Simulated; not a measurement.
Cartesian coordinates (Å):
```xyz
4

In     0.0000     0.0000     0.0001
H     -1.4080    -0.9953     0.0298
H     -0.1580     1.7172    -0.0081
H      1.5660    -0.7219    -0.0218
```
Charge +1, spin multiplicity 2.

These are frozen-core CCSD(T)/def2-TZVPP // PBE0-D3(BJ)/def2-TZVP run with values and carry that method's errors. The geometry is that of the parent, trigonal planar InH₃, before the electron was removed; the cation is Jahn–Teller unstable there and was not relaxed. Its Hartree–Fock reference is spin-contaminated (⟨S²⟩ = 0.87).

```
Property                        Value
----------------------  -------------
HF energy               -190.54847 Ha
MP2 correlation energy    -0.27670 Ha
```

**Question.** Estimate the CCSD correlation energy, the (T) correction, the total energy and the T1 diagnostic.

**Answer.** 
```yaml
CCSD correlation energy: -0.29062 Ha
"(T) correction": -0.00754 Ha
CCSD(T) total energy: -190.84663 Ha
T1 diagnostic: 0.024
```
